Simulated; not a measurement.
Removal energies from neutral protactinium, [Rn] 5f2 6d1 7s2, by Delta-SCF beside the eigenvalue of the level emptied. Calculated with a radial shooting solver on a logarithmic mesh with Libxc functionals: scalar-relativistic Kohn-Sham, r2SCAN, spin-polarised, spherical densities, finite nucleus; meta-GGA in the generalised Kohn-Sham scheme; Fermi nuclear charge, rms radius of each element as measured or else 0.836 A^(1/3) + 0.57 fm. Open shells are filled with parallel spins first.

| removed from | final configuration | Delta-SCF (eV) | -eigenvalue (eV) |
|---|---|---|---|
| 7s | [Rn] 5f2 6d1 7s1 | 5.638 | 3.848 |
| 6d | [Rn] 5f2 7s2 | 5.646 | 2.735 |
| 5f | [Rn] 5f1 6d1 7s2 | 7.605 | 2.703 |
| 6p | [Hg] 5f2 6p5 6d1 7s2 | 26.251 | 22.375 |

Cost: 5 timed runs behind this took 0.35 to 3.8 s of wall time each (median 0.43 s), on one thread (processor not recorded).
